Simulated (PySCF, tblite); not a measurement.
Isomers of C4H6F4Si, one GFN2-xTB conformer each. Single-point energies are computed at PBE0/pcSseg-1 (PySCF, gas phase, no added dispersion term), electronic only.

**Question.** Rank them by PBE0/pcSseg-1 energy, lowest first (kJ/mol).
A. `[CH3:1]/[CH:2]=[C:3](\[SiH2:4][F:5])[C:6]([F:7])([F:8])[F:9]` with C2–C3–Si4–F5 -43°
B. `[CH3:1]/[CH:2]=[C:3](/[SiH2:4][F:5])[C:6]([F:7])([F:8])[F:9]` with C2–C3–Si4–F5 0°

**Answer.** B (0.0), A (0.4).

Neighbours about 10 kJ/mol apart or less (C/C=C(/[SiH2]F)C(F)(F)F and C/C=C(\[SiH2]F)C(F)(F)F) can change places with a better method, another conformer or zero-point energy. C/C=C(/[SiH2]F)C(F)(F)F and C/C=C(\[SiH2]F)C(F)(F)F are stereoisomers, 0.4 kJ/mol apart in the conformers taken. GFN2-xTB itself gives, in the same order: 0.0, 0.6. Both levels put the same isomer lowest.

**Question.** Which frontier levels, dipoles and rotational constants go with these structures?

**Answer.** 
```json
{"SMILES": "C/C=C(/[SiH2]F)C(F)(F)F", "HOMO (eV, PBE0/pcSseg-1)": "-8.35", "LUMO (eV)": "-1.11", "dipole (D)": "1.50", "A, B, C (MHz)": "1824, 1040, 759.2"}
{"SMILES": "C/C=C(\\[SiH2]F)C(F)(F)F", "HOMO (eV, PBE0/pcSseg-1)": "-8.45", "LUMO (eV)": "-1.21", "dipole (D)": "2.39", "A, B, C (MHz)": "1846, 1012, 770.1"}
```

**Question.** What happens when harmonic zero-point energies from GFN2-xTB frequencies are added?

**Answer.** 
```
                 SMILES  ZPE (kJ/mol)  electronic (kJ/mol)  with ZPE (kJ/mol)
C/C=C(/[SiH2]F)C(F)(F)F         241.5                  0.0                0.0
C/C=C(\[SiH2]F)C(F)(F)F         241.2                  0.4                0.2
```

The zero-point energies span 0.3 kJ/mol. The order is unchanged.

Cost: of two of the runs behind this (PBE0/pcSseg-1 NMR shielding; inputs of 15 atoms), the shorter took 52 s of wall time and the longer 63 s, on one thread (processor not recorded).
